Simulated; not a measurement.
`COB(S)Br` + `CCC` → `COB(Br)C(C)C` + H₂S  (formal exchange of groups at a B–S bond)

Isolated molecules relaxed with PBE0-D4/def2-TZVP; ΔE leaves out vibrations. CCSD(T)/CBS adds triple-zeta CCSD(T) − MP2 to the extrapolated MP2 energy (def2 sets, frozen cores). This one scheme is used for every species. Functionals use def2-TZVPP. For Br outer-core shells are correlated without core-valence functions, which leaves a few kJ/mol of doubt a bond. Scalar relativity is left out up to krypton. One conformer a species, not always the lowest.

```csv
species,r2SCAN-D4 energy (Eh)
`COB(S)Br`,-3112.99617
`CCC`,-119.10403
`COB(Br)C(C)C`,-2832.69754
H₂S,-399.37429
```

Question: Work out ΔE.

Answer: ΔE = (-2832.69754) + (-399.37429) − (-3112.99617) − (-119.10403) = 0.02837 Eh = +74.5 kJ/mol. CCSD(T)/CBS gives +66.0 kJ/mol.

Largest T1 diagnostic among the species: 0.011.

At CCSD(T), def2-SVP lies +5.4 kJ/mol from the extrapolated value and def2-TZVPP −1.0 kJ/mol. In def2-TZVPP, CCSD(T) changes the Hartree–Fock value by −11.0 kJ/mol (the triples alone add −0.0 kJ/mol) and MP2 changes it by −7.4 kJ/mol.

Wall times of runs on species here: PBE0-D4/def2-TZVP vibrational analysis (3 runs), 2.9 s to 3 min each. They ran on 2 to 4 threads (processor not recorded). Development build of the program.
